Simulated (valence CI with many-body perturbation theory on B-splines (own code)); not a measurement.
**Questions on Cm24+**

Level of theory: relativistic CI+MBPT: four valence electrons over a frozen Dirac-Fock core [Xe] 4f14, a basis of 7 s, 7 p, 8 d, 6 f, 4 g, 1 h functions for each j, with the one-electron correlation potential Σ1, the two-electron term Σ2, the three-electron term Σ3, Breit, model QED; selected CI, second order for the rest, scaled by the run's own slope (own B-spline code, finite nucleus).

No measured spectrum was set against this ion. As an estimate, terms of the open shell hold to 2 to 4 % of their energy, and close levels can change places. Excitations out of the core, of the other parity, are not computed and may begin above about 87.6 eV (a cautious bound); beyond it only levels of the ground parity were kept, without lifetimes.

Levels are named by their leading jj configuration (3d3/2^4 stands for four electrons in 3d with j = 3/2), which in mixed levels can hold well under half, so a name can repeat and another be missing.

Rates and lifetimes use the calculated energies. Strong lines usually hold to 10 to 20 %, long lifetimes can be off by a factor of two.

(1) What is the ground level?

(2) Name the longest-lived excited levels whose lifetime is computed, and their main decay.

(3) How well does LS coupling describe the low levels?

(4) What is the ionisation energy?

## Answers

(1) (5d3/2^4) J=0, composition 59 % 5d4 3P + 28 % 5d4 5D + 13 % 5d4 1S.

(2) (5d3/2^3 5d5/2) J=3 at 129490 cm⁻¹ lives 99.5 ms, mostly by M1 to (5d3/2^3 5d5/2) J=4. The lifetime of (5d3/2^3 5d5/2) J=4 is too uncertain to give, and may be longer.

(3) Among the lowest 20 levels the leading LS term, summed over configurations, holds 48 % on average. For single configurations the figures are 48 % in LS and 95 % in jj coupling. Terms mix most in the J = 4 level at 120570 cm⁻¹, where the leading one holds 28 %.

(4) 658.9 eV; NIST lists 657 ± 4 eV (theoretical).

The run behind this took 4.1 min (wall time) on one thread of Intel Xeon at 2.3 GHz. The host was shared with other jobs, which can slow a run.
